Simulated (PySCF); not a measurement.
lithium hydride (HLi), singlet, at a GFN2-xTB geometry (such geometries of metal compounds can be far from the true shape).

The PySCF input:
```python
from pyscf import gto, scf
from pyscf.geomopt import geometric_solver
from pyscf.hessian import thermo

mol = gto.M(
    atom='''
Li   -0.000000   -0.000000   -0.343562
H     0.000000    0.000000    1.030685
''',
    basis='sto-3g',
    charge=0,
    spin=0,
    verbose=3,
)

def method(m):
    mf = scf.RHF(m)
    return mf

conv, mol_eq = geometric_solver.kernel(method(mol), maxsteps=100, convergence_set='GAU_TIGHT')
print('optimisation converged:', conv)
print(mol_eq.tostring(format='xyz'))
mf = method(mol_eq)
mf.kernel()
hess = mf.Hessian().kernel()
freq = thermo.harmonic_analysis(mf.mol, hess)
thermo.dump_normal_mode(mf.mol, freq)
th = thermo.thermo(mf, freq['freq_au'], 298.15, 101325)
thermo.dump_thermo(mf.mol, th)
```

Q: Estimate the HOMO-LUMO gap that HF/STO-3G, optimisation and frequencies run with PySCF returns for this input.

A: 10.11 eV

Q: Predict the HOMO energy from HF/STO-3G, optimisation and frequencies.

A: -7.96 eV

Q: What zero-point energy does HF/STO-3G, optimisation and frequencies give?

A: 2.7 kcal/mol
